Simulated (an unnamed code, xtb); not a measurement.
One start relaxed at several levels (xtb for GFN2-xTB, else the unnamed code in def2-TZVP; the unnamed code runs restricted): C3H8Ge2 (intended: SMILES [GeH3][CH2][C]1=[CH][GeH2]1), positions of C2 and Ge5 exchanged.

```xyz
13

Ge     0.8920     1.5934    -0.9988
C      0.2963    -1.6296     1.3416
C     -0.5415    -0.5390     0.1579
C     -1.3355    -0.8400     1.3418
Ge    -0.4529     0.1950    -1.1349
H      2.2636     0.9535    -0.6646
H      0.4941     2.5795     0.1287
H      0.9849     2.3523    -2.3468
H     -1.4363     0.6518    -1.3697
H     -0.1713    -0.5114    -1.9425
H     -2.2663    -0.6905     1.8773
H      0.0953    -3.1585     1.1855
H      1.1775    -0.9563     2.4244
```
Charge 0, spin multiplicity 1.

Bonds are judged by distance (1.2 times the sum of covalent radii, 1.32 for bridging hydrogen, 1.5 where pieces are held stiffly; atoms across a flat four-ring of two O, N, S or halogen bridges, and doubly bridged s-block atoms, are not joined).

```csv
level,first stationary point,lowering from it (kcal/mol),final structure,point group,C–C bonds (Å),C–Ge bonds (Å),Ge–Ge bonds (Å),lowest mode (cm⁻¹),"rough cost (core-s, shared machine)"
GFN2-xTB,not proven a minimum (small imaginary modes left: 11i cm⁻¹),0.0,[GeH3][GeH2][C]1=CC1,C1,1.305 to 1.519,1.912,2.380,11i,-
PBE,minimum,0.0,[GeH3][GeH2][C]1=CC1,C1,1.307 to 1.530,1.927,2.443,44,700
PBE0,minimum,0.0,[GeH3][GeH2][C]1=CC1,C1,[?],[?],[?],46,2000
```

**Question.** Estimate the withheld PBE0 entries.

**Answer.** 
- PBE0, C–C bonds (Å): 1.295 to 1.517
- PBE0, C–Ge bonds (Å): 1.916
- PBE0, Ge–Ge bonds (Å): 2.428

The multiplicity was held at 1; other spin states were not compared, and one may lie lower.
GFN2-xTB: Another start of this set ends 4.38 kcal/mol lower at this level (C3H6Ge + GeH2, closest contact C···Ge 2.59 Å; Cs).
PBE: Another start of this set ends 5.29 kcal/mol lower at this level ([CH3][GeH2][C]1=[CH][GeH2]1; C1).
PBE0: Another start of this set ends 5.24 kcal/mol lower at this level ([CH3][GeH2][C]1=[CH][GeH2]1; C1).
